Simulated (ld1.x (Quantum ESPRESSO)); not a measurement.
# Building the TM potential for No (BP86, scalar-relativistic).

ld1.x (Quantum ESPRESSO) 7.5 input, shortened:

```
&input
   title='No', zed=102., rel=1, dft='BP', iswitch=3,
   config='[Rn] 5f14 6d0 7s1.5 7p0.5'
 /
 &inputp
   pseudotype=2, tm=.true., lloc=0,
   nlcc=.true., new_core_ps=.true.
 /
4
6P  2  1   6.00   0.00  2.20  2.20  0.0
6D  3  2   0.00   0.00  3.25  3.25  0.0
5F  4  3  14.00   0.00  0.85  0.85  0.0
6S  1  0   2.00   0.00  1.30  1.30  0.0
 &test
   configts(1)='5f14 6s2 6p6 6d0 7s1.5 7p0.5'
 /
```

Occupied shells without a wave of their own: 7p, 7s. They enter only through the test configuration that unscreens the potential, and ld1.x also counts them in the model core charge.

Results:

```json
{
 "Cutoffs needed": "300 Ry and over 300 Ry (the cutoffs (Ry, on a coarse ladder) from which the occupation-weighted sum of valence levels, in a spherical-Bessel basis at the reference potential, stays within 10 and 1 mRy of its value at 400 Ry)",
 "Ghost test": "no extra level below or beside the all-electron valence levels (p, d, f, s tested) (spherical-Bessel basis up to 400 Ry, 20 bohr box)",
 "Largest excitation error": "-876 meV (all-electron minus pseudo) for 5f14 6s2 6p6 6d0 7s0 7p0, out of 7 test configurations"
}
```

ld1.x takes every shell without a wave as core, so the model core holds the 7p, 7s electrons as well and exchange and correlation see them twice. This cancels in the reference configuration, but the file is broken for other ones, and its errors say nothing about a proper core correction.

Generation and tests took about 4 s on one core of a shared server CPU.
